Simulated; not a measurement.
Reactions of CH₇ClSiSn (`ClC[SiH2][SnH3]`).

Isolated molecules relaxed with PBE0-D4/def2-TZVP; ΔE leaves out vibrations. CCSD(T)/CBS is the MP2 limit (def2-TZVPP, def2-QZVPP) plus CCSD(T) − MP2 in def2-TZVPP, frozen cores. This one scheme is used for every species. DFT in def2-TZVPP. Elements past krypton have def2 core potentials. For Ge, Se, Sn, Te outer-core shells are correlated without core-valence functions, which leaves a few kJ/mol of doubt a bond. Scalar relativity is left out up to krypton. Each species was taken in one conformer, which may not be the lowest.

| reaction | HF/CBS(def2) (kcal/mol) | B2PLYP (kcal/mol) | CCSD(T)/CBS(def2) (kcal/mol) |
| --- | --- | --- | --- |
| `ClC[SiH2][SnH3]` + H₂Te → `ClC[TeH]` + `[SiH3][SnH3]` | 9.1 | 8.4 | 8.6 |
| `ClC[SiH2][SnH3]` + H₂S → `S[SiH2]CCl` + `[SnH4]` | -10.6 | -8.6 | -6.8 |
| `ClC[SiH2][SnH3]` + `O[SiH2][GeH2][F]` → `O[SiH2][SiH2][SnH3]` + `[F][GeH2][CH2]Cl` | 3.3 | 3.7 | 2.9 |
| `ClC[SiH2][SnH3]` + `C[O][AlH2]` → `[AlH2][O]CCCl` + `[SiH3][SnH3]` | 0.1 | 2.1 | 2.7 |
| `ClC[SiH2][SnH3]` + H–F → `FC[SiH2][SnH3]` + HCl | 5.2 | 7.9 | 11.0 |
| `ClC[SiH2][SnH3]` + `O[SiH2][SiH2][SeH]` → `O[SiH2][SiH2][SnH3]` + `ClC[SiH2][SeH]` | -2.6 | -2.1 | -2.0 |
| `ClC[SiH2][SnH3]` + `C=S` → `S=C[SiH2][SnH3]` + `CCl` | -2.8 | -3.3 | -2.3 |
| `ClC[SiH2][SnH3]` + `C#C[SeH]` → `ClC[SiH2][SeH]` + `C#[C][SnH3]` | -27.3 | -22.8 | -23.5 |

Largest T1 diagnostic: 0.016, for `C=S`.

Wall times of runs on species here (2 to 12 atoms): PBE0-D4/def2-TZVPP single point (22 runs), 0.15 to 4.4 s each on 2 to 4 threads; CCSD(T)/def2-TZVPP single point (22 runs), 0.25 s to 3.5 min each on 2 to 4 threads, plus one NVIDIA H100 GPU for one of the runs. They ran on various AMD EPYC, Arm Neoverse and Intel Xeon processors (where recorded). Some hosts and some GPUs were shared, so the times are rough. The program was a development build.
